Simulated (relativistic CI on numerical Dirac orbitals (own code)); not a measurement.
# Electric-dipole lines of Mc⁴²⁺

Computed by Dirac-Coulomb-Breit CI, separate exchange-only KLI orbitals for each configuration, model QED, unscaled Slater integrals (own radial code, finite nucleus).

Configuration list (outside the closed core [Kr] 4d10 4f14): 5s2.5p6.5d5, 5s2.5p6.5d4.5f, 5s2.5p5.5d6, 5s2.5p6.5d3.5f.6s, 5s2.5p6.5d4.6p, 5s2.5p6.5d3.6s.6p, 5s2.5p6.5d3.6s2, 5s2.5p6.5d2.5f.6s2, 5s2.5p6.5d2.6s2.6p, 5p6.5d7, 5p5.5d8. Double excitations out of closed p, d and f shells are left out; levels of such configurations are missing from the list, as are those of other unlisted configurations, and high levels can miss mixing partners.

```tsv
λ vac (nm)	Lower	Upper	A (s⁻¹)	log gf	S velocity/length
4.1641	5s2.5p6.5d5 2D_5/2 [1]	5s2.5p6.5d4.5f 2D°_5/2 [132]	9.62e+12	1.18	0.70
4.1764	5s2.5p6.5d5 2D_5/2 [1]	5s2.5p6.5d4.5f 2F°_7/2 [130]	8.99e+12	1.27	0.71
4.1804	5s2.5p6.5d5 2D_5/2 [1]	5s2.5p6.5d4.5f 2P°_3/2 [129]	8.45e+12	0.95	0.71
4.4852	5s2.5p6.5d5 6S_5/2 [2]	5s2.5p6.5d4.5f 2F°_7/2 [186]	8.52e+11	0.31	0.71
4.5363	5s2.5p6.5d5 4D_3/2 [4]	5s2.5p6.5d4.5f 2P°_3/2 [196]	8.38e+11	0.01	0.70
4.5554	5s2.5p6.5d5 4G_7/2 [3]	5s2.5p6.5d4.5f 2F°_7/2 [186]	4.64e+11	0.06	0.69
4.5596	5s2.5p6.5d5 2H_11/2 [5]	5s2.5p6.5d4.5f 2G°_9/2 [190]	6.11e+11	0.28	0.70
4.5709	5s2.5p6.5d5 2H_11/2 [5]	5s2.5p6.5d4.5f 2G°_9/2 [187]	4.09e+11	0.11	0.69
5.0282	5s2.5p6.5d5 4G_7/2 [3]	5s2.5p6.5d4.5f 2H°_9/2 [125]	2.92e+11	0.04	0.69
5.0654	5s2.5p6.5d5 6S_5/2 [2]	5s2.5p6.5d4.5f 4D°_7/2 [111]	4.31e+11	0.12	0.67
5.0672	5s2.5p6.5d5 2H_11/2 [5]	5s2.5p6.5d4.5f 2H°_11/2 [124]	2.90e+11	0.13	0.65
5.0850	5s2.5p6.5d5 2G_9/2 [6]	5s2.5p6.5d4.5f 2H°_9/2 [125]	3.70e+11	0.16	0.66
5.1029	5s2.5p6.5d5 2H_11/2 [5]	5s2.5p6.5d4.5f 2G°_9/2 [119]	4.68e+11	0.26	0.67
5.1051	5s2.5p6.5d5 2G_9/2 [6]	5s2.5p6.5d4.5f 2H°_11/2 [124]	5.80e+11	0.43	0.67
5.1227	5s2.5p6.5d5 2F_7/2 [8]	5s2.5p6.5d4.5f 2G°_7/2 [127]	7.41e+11	0.37	0.66
5.1248	5s2.5p6.5d5 2F_7/2 [8]	5s2.5p5.5d6 2F°_5/2 [126]	9.04e+11	0.33	0.65
5.1249	5s2.5p6.5d5 2S_1/2 [9]	5s2.5p6.5d4.5f 2D°_3/2 [128]	8.51e+11	0.13	0.66
5.1396	5s2.5p6.5d5 4G_7/2 [3]	5s2.5p6.5d4.5f 2D°_5/2 [114]	3.51e+11	-0.08	0.66
5.1406	5s2.5p6.5d5 4G_7/2 [3]	5s2.5p5.5d6 2G°_9/2 [113]	3.17e+11	0.10	0.65
5.1427	5s2.5p6.5d5 6S_5/2 [2]	5s2.5p5.5d6 4D°_7/2 [104]	2.77e+11	-0.06	0.65
5.1524	5s2.5p6.5d5 2G_9/2 [6]	5s2.5p5.5d6 2F°_7/2 [118]	7.18e+11	0.36	0.65
5.1607	5s2.5p6.5d5 2H_11/2 [5]	5s2.5p5.5d6 2G°_9/2 [113]	3.94e+11	0.20	0.63
5.1610	5s2.5p6.5d5 2H_11/2 [5]	5s2.5p6.5d4.5f 2I°_13/2 [112]	6.84e+11	0.58	0.67
5.1692	5s2.5p6.5d5 2D_5/2 [7]	5s2.5p6.5d4.5f 2F°_7/2 [120]	4.59e+11	0.17	0.67
5.1842	5s2.5p6.5d5 2H_11/2 [5]	5s2.5p6.5d4.5f 4H°_11/2 [109]	5.00e+11	0.38	0.63
5.2016	5s2.5p6.5d5 2D_5/2 [1]	5s2.5p6.5d4.5f 4G°_7/2 [48]	5.87e+11	0.28	0.65
5.2132	5s2.5p6.5d5 6S_5/2 [2]	5s2.5p5.5d6 6P°_3/2 [94]	5.12e+11	-0.08	0.63
5.2400	5s2.5p6.5d5 2G_9/2 [6]	5s2.5p5.5d6 2G°_9/2 [107]	2.85e+11	0.07	0.63
5.2667	5s2.5p6.5d5 2D_5/2 [1]	5s2.5p5.5d6 2P°_3/2 [47]	4.36e+11	-0.14	0.63
5.2686	5s2.5p6.5d5 2D_5/2 [1]	5s2.5p5.5d6 2D°_5/2 [46]	6.11e+11	0.18	0.61
```

Terms are leading LS components. Brackets give the number of a level in order of energy, since labels repeat. The list gives strong lines, with weight on those to low levels, among the lowest 200 of 1569 levels, so that lines to higher ones, which can be the strongest, are missing. Levels whose partners in the same complex of configurations lie outside the list can be far off, and so can their lines. Rates are taken at the computed energies, electric ones in the length gauge. A velocity-to-length ratio far from 1 marks an uncertain rate.

At this charge energies of transitions that change n are usually good to better than 1 %, and those within a shell (Δn = 0) to a few per cent.

LS names give the leading component of a level, which can be under half, so a name can repeat, a term be missing and a line seem to break the LS rules.

Timing: the run behind this took 1 s of wall time on one thread of Intel Xeon 6975P-C (Granite Rapids). The host was shared with other jobs, which can slow a run.
